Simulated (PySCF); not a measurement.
## Correlation energy of Rn(2+) (radon, charge +2)

[Xe] 4f14 5d10 6s2 6p4, high-spin 3P determinant. All numbers are calculated (PySCF 2.14, the spin-free X2C one-electron Hamiltonian (Gaussian nucleus), in aug-cc-pVQZ-DK3 (10s9p7d4f2g, 118 functions)). Frozen: [Xe] 4f14 5d10; 6 electrons correlated.

```
  level  correlation energy (mhartree)
   CCSD                        -100.21
    (T)                          -2.45
CCSD(T)                        -102.66
```

Diagnostics: T1 = 0.0054, D1 = 0.0145, largest double amplitude 0.028.

Problem. Is a single reference adequate?

Solution. Yes, within this model without spin-orbit coupling: T1 lies below 0.03 and no double amplitude reaches 0.07.

Spin-orbit coupling is strong in this species, so the high-spin LS determinant is a model state.
